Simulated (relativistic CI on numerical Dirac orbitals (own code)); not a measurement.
Level scheme of Ac LXXXIV

Calculated at this level of theory: Dirac-Coulomb-Breit CI, orbitals from a KLI potential per configuration, a model potential for QED, unscaled Slater integrals (own radial code, finite nucleus).

CI space (outside the closed core 1s2): 2s2 2p2, 2s 2p3, 2p4, 2s2 2p 3s, 2p3 3s, 2s2 2p 3p, 2p3 3p, 2s2 2p 3d, 2p3 3d, 2s 2p2 3s, 2s 2p2 3p, 2s 2p2 3d, 2s2 2p 4s, 2s2 2p 4p, 2s2 2p 4d, 2s2 2p 4f. Levels of other configurations are missing.

The lowest level is 2s2 2p2 3P_0, with 67 % of that term; Hund's rules for 2s2 2p2 give 3P with J = 0, in agreement.

| No. | Configuration | Term | J | E (eV) | % | Next component (%) | Lifetime (s) | jj configuration (%) |
| --- | --- | --- | --- | --- | --- | --- | --- | --- |
| 1 | 2s2 2p2 | 3P | 0 | 0.0 | 67 | 32 1S |  | 2p1/2^2 (100) |
| 2 | 2s2 2p2 | 3P | 1 | 3391.4 | 100 |  | 4.43e-12 | 2p1/2 2p3/2 (100) |
| 3 | 2s2 2p2 | 1D | 2 | 3408.7 | 66 | 34 3P | 3.65e-10 | 2p1/2 2p3/2 (100) |
| 4 | 2s 2p3 | 3P° | 2 | 3809.9 | 49 | 24 5S° | 1.78e-11 | 2s 2p3/2 (100) |
| 5 | 2s 2p3 | 1P° | 1 | 3924.7 | 32 | 29 3D° | 1.18e-14 | 2s 2p3/2 (100) |
| 6 | 2s2 2p2 | 3P | 2 | 6843.9 | 65 | 34 1D | 1.21e-12 | 2p3/2^2 (99) |
| 7 | 2s2 2p2 | 1S | 0 | 6927.2 | 67 | 32 3P | 1.14e-12 | 2p3/2^2 (99) |
| 8 | 2s 2p3 | 5S° | 2 | 7167.8 | 51 | 46 3D° | 4.85e-14 | 2s 2p1/2 2p3/2^2 (100) |
| 9 | 2s 2p3 | 3D° | 3 | 7214.7 | 100 |  | 5.13e-14 | 2s 2p1/2 2p3/2^2 (100) |
| 10 | 2s 2p3 | 3P° | 0 | 7306.6 | 100 |  | 1.53e-14 | 2s 2p1/2 2p3/2^2 (100) |
| 11 | 2s 2p3 | 3S° | 1 | 7335.6 | 54 | 44 3D° | 7.73e-15 | 2s 2p1/2 2p3/2^2 (100) |
| 12 | 2s 2p3 | 1D° | 2 | 7341.6 | 74 | 21 3D° | 7.87e-15 | 2s 2p1/2 2p3/2^2 (100) |
| 13 | 2s 2p3 | 3P° | 1 | 7348.0 | 65 | 33 1P° | 1.43e-14 | 2s 2p1/2 2p3/2^2 (100) |
| 14 | 2p4 | 3P | 2 | 7784.1 | 67 | 32 1D | 8.08e-15 | 2p3/2^2 (99) |
| 15 | 2p4 | 1S | 0 | 7869.9 | 65 | 34 3P | 7.57e-15 | 2p3/2^2 (99) |
| 16 | 2s 2p3 | 3P° | 2 | 10699.1 | 51 | 20 5S° | 1.58e-14 | 2s 2p3/2^3 (100) |
| 17 | 2s 2p3 | 1P° | 1 | 10812.7 | 35 | 26 3D° | 6.49e-15 | 2s 2p3/2^3 (100) |
| 18 | 2p4 | 3P | 1 | 11204.0 | 100 |  | 5.21e-15 | 2p1/2 2p3/2^3 (100) |
| 19 | 2p4 | 1D | 2 | 11221.5 | 67 | 33 3P | 5.30e-15 | 2p1/2 2p3/2^3 (100) |
| 20 | 2p4 | 3P | 0 | 14699.5 | 66 | 34 1S | 3.92e-15 | 2p3/2^4 (100) |
| 21 | 2s2 2p 3s | 3P° | 0 | 16288.9 | 100 |  | 1.60e-15 | 2p1/2 3s (100) |
| 22 | 2s2 2p 3s | 3P° | 1 | 16292.6 | 67 | 33 1P° | 1.36e-15 | 2p1/2 3s (100) |
| 23 | 2s2 2p 3p | 3D | 1 | 16408.0 | 74 | 22 1P | 9.83e-14 | 2p1/2 3p1/2 (100) |
| 24 | 2s2 2p 3p | 3P | 0 | 16477.9 | 67 | 32 1S | 5.43e-14 | 2p1/2 3p1/2 (99) |
| 25 | 2s 2p2 3s | 5P | 1 | 16679.0 | 39 | 32 3S | 1.60e-15 | 2s 2p1/2^2 3s (100) |
| 26 | 2s 2p2 3s | 3P | 0 | 16733.1 | 67 | 32 1S | 1.67e-15 | 2s 2p1/2^2 3s (99) |
| 27 | 2s 2p2 3p | 3P° | 1 | 16810.3 | 33 | 20 5D° | 8.10e-16 | 2s 2p1/2^2 3p1/2 (100) |
| 28 | 2s 2p2 3p | 3P° | 0 | 16812.4 | 54 | 39 5D° | 7.47e-14 | 2s 2p1/2^2 3p1/2 (100) |
| 29 | 2s2 2p 3p | 3D | 2 | 17440.8 | 51 | 32 1D | 4.83e-14 | 2p1/2 3p3/2 (100) |
| 30 | 2s2 2p 3p | 3P | 1 | 17442.1 | 49 | 30 3S | 6.21e-14 | 2p1/2 3p3/2 (100) |
| 31 | 2s2 2p 3d | 3F° | 2 | 17520.5 | 75 | 20 1D° | 1.74e-15 | 2p1/2 3d3/2 (100) |
| 32 | 2s2 2p 3d | 3D° | 1 | 17549.2 | 50 | 33 1P° | 1.97e-16 | 2p1/2 3d3/2 (100) |
| 33 | 2s2 2p 3d | 3P° | 2 | 17779.4 | 44 | 33 3D° | 3.19e-16 | 2p1/2 3d5/2 (93) |
| 34 | 2s2 2p 3d | 3F° | 3 | 17785.9 | 45 | 33 1F° | 3.03e-16 | 2p1/2 3d5/2 (100) |
| 35 | 2s 2p2 3p | 3P° | 2 | 17836.8 | 35 | 17 5P° | 3.84e-15 | 2s 2p1/2^2 3p3/2 (93) |
| 36 | 2s 2p2 3p | 3D° | 1 | 17841.8 | 29 | 27 3P° | 9.57e-16 | 2s 2p1/2^2 3p3/2 (100) |
| 37 | 2s 2p2 3d | 3D | 1 | 17913.8 | 48 | 33 5F | 1.85e-15 | 2s 2p1/2^2 3d3/2 (100) |
| 38 | 2s 2p2 3d | 3D | 2 | 17919.4 | 30 | 17 3F | 1.61e-15 | 2s 2p1/2^2 3d3/2 (100) |
| 39 | 2s 2p2 3d | 3D | 3 | 18168.5 | 39 | 16 5D | 3.02e-16 | 2s 2p1/2^2 3d5/2 (100) |
| 40 | 2s 2p2 3d | 3D | 2 | 18189.3 | 26 | 25 3F | 3.02e-16 | 2s 2p1/2^2 3d5/2 (100) |
| 41 | 2s2 2p 3s | 3P° | 2 | 19758.2 | 99 | 1 2p3 3s 3P° | 2.14e-15 | 2p3/2 3s (99) |
| 42 | 2s2 2p 3s | 1P° | 1 | 19770.2 | 66 | 33 3P° | 1.12e-15 | 2p3/2 3s (99) |
| 43 | 2s2 2p 3p | 3P | 1 | 19904.8 | 49 | 28 3S | 4.59e-14 | 2p3/2 3p1/2 (98) |
| 44 | 2s2 2p 3p | 3D | 2 | 19905.6 | 48 | 33 1D | 5.12e-14 | 2p3/2 3p1/2 (98) |
| 45 | 2s 2p2 3s | 5P | 2 | 20036.9 | 83 | 8 3P | 2.56e-15 | 2s 2p1/2 2p3/2 3s (99) |

Energies count from the lowest computed level; ° marks odd parity; lifetimes are radiative, by E1, M1, E2, M2 decay to levels of this space only. Filled j subshells are mostly left out of the jj labels.

The mean weight of the leading LS term, summed over parents, in these 45 levels is 60 %, and that of the leading jj configuration (from the same eigenvectors) 99 %, so jj coupling describes them better and the LS labels are nominal.

At this charge energies of transitions that change n are usually good to better than 1 %, and those within a shell (Δn = 0) to a few per cent.

LS names give the leading component of a level, which can be under half, so a name can repeat, a term be missing and a line seem to break the LS rules.

Time and hardware: the run behind this needed 0.63 s of wall time on one thread (processor not recorded).
